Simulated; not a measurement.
Gas-phase electronic energies from the program, PBE0-D4/def2-TZVP geometries. CCSD(T)/CBS is the MP2 limit (def2-TZVPP, def2-QZVPP) plus CCSD(T) − MP2 in def2-TZVPP, frozen cores. This one scheme is used for every species. Functionals use def2-TZVPP. One conformer a species, not always the lowest.

Reaction (ligand exchange at a B–C bond): `BCO[SiH3]` + NH₃ → `BN` + `CO[SiH3]`

(1) Is it downhill or uphill in electronic energy at CCSD(T)/CBS, and by how much? (An estimate is asked.)

(2) What do these levels give: r2SCAN-D4, CAM-B3LYP-D4, B2PLYP, CCSD/def2-SVP, CCSD/def2-TZVPP, HF/def2-QZVPP? (An estimate is asked.)

Largest T1 diagnostic among the species: 0.012.

Answers

(1) The calculation gave: Downhill: ΔE = -1.49 eV.

(2) The calculation gave: r2SCAN-D4 -1.51, CAM-B3LYP-D4 -1.55, B2PLYP -1.55, CCSD/def2-SVP -1.70, CCSD/def2-TZVPP -1.51, HF/def2-QZVPP -1.52 eV.

Leaving LDA and LC-ωPBE aside and taking each functional with its dispersion term where it has one, the values, not all of them listed here, spread over 0.08 eV, from B2PLYP to B97M-V. LDA lies −0.05 eV from PBE without D4. At CCSD(T), def2-SVP lies −0.22 eV from the extrapolated value and def2-TZVPP −0.03 eV.

Wall-clock times of runs on species here (4 to 11 atoms): CCSD(T)/def2-SVP single point (4 runs), 0.35 to 3.4 s each; PBE0-D4/def2-TZVP vibrational analysis (4 runs), 7.5 s to 2.1 min each. They ran on 2 threads of AMD EPYC 7R13 or Intel Xeon Platinum 8488C (where recorded). Some hosts were shared with other jobs. The program was a development build.
